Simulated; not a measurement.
A set of 12 reactions (ligand exchange), with CCSD(T)/CBS values in kJ/mol:

```tsv
reaction	ΔE
`[CH3][Ge]([NH2])([F])[F]` + HCl → `[CH3][Ge]([NH2])([F])[Cl]` + H–F	-6.6
`F[Si]Br` + `O[SiH3]` → `[SiH3]O[Si]Br` + H–F	6.5
`[SH][In]([SH])[SH]` + H–F → `[F][In]([SH])[SH]` + H₂S	34.4
`C[S][Cd][NH2]` + H–F → `[NH2][Cd][F]` + CH₃SH	42.3
`[SiH3][SiH2][GeH2][SiH2][GeH3]` + H–F → `[F][GeH2][SiH2][SiH3]` + `[SiH3][GeH3]`	-10.9
`[CH3][Ga]([F])[SeH]` + H–F → `[CH3][Ga]([F])[F]` + H₂Se	22.8
`CO[SiH2][SiH](O)F` + H₂S → `O[SiH](F)[SiH2]S` + CH₃OH	21.2
`CBO[SiH2]F` + `[BH2][GeH2][OH]` → `[BH2][GeH2][O][SiH2]F` + `CBO`	-23.4
`[CH3][SnH2][SiH2]N` + H–F → `[CH3][SnH2][F]` + `N[SiH3]`	-41.1
`C[BH][AlH2]` + `C[SeH]` → `C[Se][BH][AlH2]` + CH₄	-122.7
`C=[CH][SnH2][F]` + `OC(F)(F)F` → `[F][SnH2][O]C(F)(F)F` + `C=C`	-54.5
`[OH][AlH][SH]` + `CNC` → `C[N](C)[AlH][SH]` + H₂O	44.3
```

Isolated molecules relaxed with PBE0-D4/def2-TZVP; ΔE leaves out vibrations. CBS: MP2 limit from def2 TZ/QZ plus the TZ coupled-cluster correction, frozen cores. This one scheme is used for every species. DFT in def2-TZVPP. B3LYP here is the variant with VWN-RPA as its local correlation; programs differ in this. Elements past krypton have def2 core potentials. For Br, Cd, Ga, Ge, In, Se, Sn outer-core shells are correlated without core-valence functions, which leaves a few kJ/mol of doubt a bond. Scalar relativity is left out up to krypton. One conformer a species, not always the lowest.

Task: Give the mean, mean absolute and largest difference (level minus CCSD(T)/CBS, kJ/mol) for: r2SCAN-D4, PBE0-D4, B3LYP-D4, ωB97M-V, B2PLYP, PBE, r2SCAN, B3LYP, SCS-MP2/def2-TZVPP, CCSD(T)/def2-TZVPP, HF/def2-QZVPP, SCS-MP2/def2-QZVPP, MP2/CBS(def2), CCSD/CBS(def2). (Estimate.)

Result: Computed: 
```csv
level,mean,mean absolute,largest
r2SCAN-D4,-3.3,6.0,-11.7
PBE0-D4,1.1,3.7,-11.7
B3LYP-D4,-3.0,5.7,-13.7
ωB97M-V,-2.0,6.2,-14.6
B2PLYP,-3.1,9.0,-24.8
PBE,-1.8,6.9,-13.6
r2SCAN,-3.5,7.1,-16.0
B3LYP,-4.0,13.4,-34.8
SCS-MP2/def2-TZVPP,-1.5,5.1,-16.3
CCSD(T)/def2-TZVPP,0.0,2.4,-6.9
HF/def2-QZVPP,-5.5,21.4,-56.7
SCS-MP2/def2-QZVPP,-1.9,4.6,-15.2
MP2/CBS(def2),1.3,4.4,11.1
CCSD/CBS(def2),0.0,2.8,6.5
```

The largest T1 diagnostic in the set is 0.016, for `[NH2][Cd][F]` (customary mark 0.02).

CCSD(T)/CBS is a level of theory with its own doubt, and the functionals carry their triple-zeta basis error, so these figures describe this set and don't rank the functionals.

Wall-clock times of runs on species here (2 to 17 atoms): PBE0-D4/def2-TZVPP single point (41 runs), 0.15 to 16 s each on 2 to 4 threads, plus one NVIDIA H100 GPU for 3 of the runs; B97M-V/def2-TZVPP single point (33 runs), 0.45 to 19 s each on 2 to 4 threads, plus one NVIDIA H100 GPU for 2 of the runs; MP2/def2-QZVPP single point (30 runs), 4.3 to 45 s each on 2 to 4 threads, plus one NVIDIA H100 GPU for 5 of the runs; PBE0-D4/def2-TZVP vibrational analysis (31 runs), 0.8 s to 5 min each on 2 to 4 threads, plus one NVIDIA H100 GPU for one of the runs. They ran on various AMD EPYC, Arm Neoverse and Intel Xeon processors (where recorded). Some hosts and some GPUs were shared, so the times are rough. The program was a development build.
